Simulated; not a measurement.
Start from `BBC(F)C=C` and change one atom or group to get `C=CCF`.

PBE0-D4/def2-TZVP geometries, multiplicity 1. Each molecule was computed in one conformer, which needn't be the lowest.

| property | `BBC(F)C=C` |
| --- | --- |
| HOMO energy (B3LYP/def2-TZVPP) / eV | -7.50 |
| HOMO–LUMO gap (ωB97M-V/def2-TZVPP) / eV | 10.12 |
| HOMO–LUMO gap (PBE/def2-TZVPP) / eV | 3.78 |
| size of the dipole moment (PBE/def2-TZVPP) / D | 1.96 |
| HOMO energy (ωB97M-V/def2-TZVPP) / eV | -9.91 |
| HOMO–LUMO gap (PBE0/def2-TZVPP) / eV | 5.97 |

(1) What does the change do to each property? (An estimate is asked.)

Answers

(1) The program gave:
| property | `C=CCF` | shift |
| --- | --- | --- |
| HOMO energy (B3LYP/def2-TZVPP) / eV | -7.46 | 0.04 |
| HOMO–LUMO gap (ωB97M-V/def2-TZVPP) / eV | 12.26 | 2.14 |
| HOMO–LUMO gap (PBE/def2-TZVPP) / eV | 5.66 | 1.88 |
| size of the dipole moment (PBE/def2-TZVPP) / D | 1.59 | -0.37 |
| HOMO energy (ωB97M-V/def2-TZVPP) / eV | -9.95 | -0.04 |
| HOMO–LUMO gap (PBE0/def2-TZVPP) / eV | 7.86 | 1.89 |

Dipoles are sizes alone; their direction can turn.

B3LYP here is the variant with VWN-RPA as its local correlation; programs differ in this.

Positive LUMOs are unbound, so they and the gaps depend on the basis.

Wall-clock times of runs on species here (9 to 13 atoms): PBE0-D4/def2-TZVPP single point (2 runs), 1.4 to 2.4 s each on 2 to 4 threads; PBE0-D4/def2-TZVP vibrational analysis, 89 s on 2 threads. They ran on AMD EPYC 7R13 or AMD EPYC 9R45. The hosts were shared, so the times are rough. The program was a development build.
